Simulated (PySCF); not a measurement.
A species of formula C2H9FSSi2 has this rotational fingerprint, computed with wB97X-D/def2-SVPD in PySCF (dipole) on a GFN2-xTB geometry, gas phase:

* Rotational constants: A = 4527, B = 827.2, C = 737.3 MHz
* Dipole components: |μa| = 0.02 D, |μb| = 0.42 D, |μc| = 0.68 D
* Inertial defect: -37.15 u·Å²
* κ: -0.95

Problem. Which structure is it? (One computed conformer of each.)
A. `[CH3:1][C@H:2]([F:3])[SiH2:4][S:5][SiH3:6]` with C1–C2–Si4–S5 54°, C2–Si4–S5–Si6 52°
B. `[F:1][C@H:2]([CH2:3][SiH3:4])[SiH2:5][SH:6]` with F1–C2–C3–Si4 -54°, F1–C2–Si5–S6 176°, C2–Si5–S6–H 174°
C. `[CH3:1][S:2][Si@H:3]([F:4])[CH2:5][SiH3:6]` with C1–S2–Si3–F4 -49°, S2–Si3–C5–Si6 -179°

Solution. C. It is CS[Si@H](F)C[SiH3], a near-prolate asymmetric top, point group C1. The candidates at the same level (rigid rotor, commonest isotopes):

| SMILES | A (MHz) | B (MHz) | C (MHz) | μa (D) | μb (D) | μc (D) | Δ (u·Å²) | point group | rotor |
| --- | --- | --- | --- | --- | --- | --- | --- | --- | --- |
| F[C@H](C[SiH3])[SiH2]S | 2380 | 1089 | 874.4 | 0.84 | 0.21 | 0.10 | -98.45 | C1 | asymmetric top |
| C[C@H](F)[SiH2]S[SiH3] | 2282 | 1339 | 1068 | 1.37 | 0.04 | 0.15 | -125.60 | C1 | asymmetric top |
| CS[Si@H](F)C[SiH3] | 4527 | 827.2 | 737.3 | 0.02 | 0.42 | 0.68 | -37.15 | C1 | near-prolate asymmetric top |

`C[C@H](F)[SiH2]S[SiH3]` has B 62 % too high; `F[C@H](C[SiH3])[SiH2]S` has A 47 % too low. No structure here is proved a minimum.

Time and hardware: 3 timed runs behind this (TDDFT wB97X-D/def2-SVPD; inputs of 15 atoms) took 41 to 69 s of wall time each, on one thread of Arm Neoverse N1 or Arm Neoverse V2. The hosts were shared with other jobs.
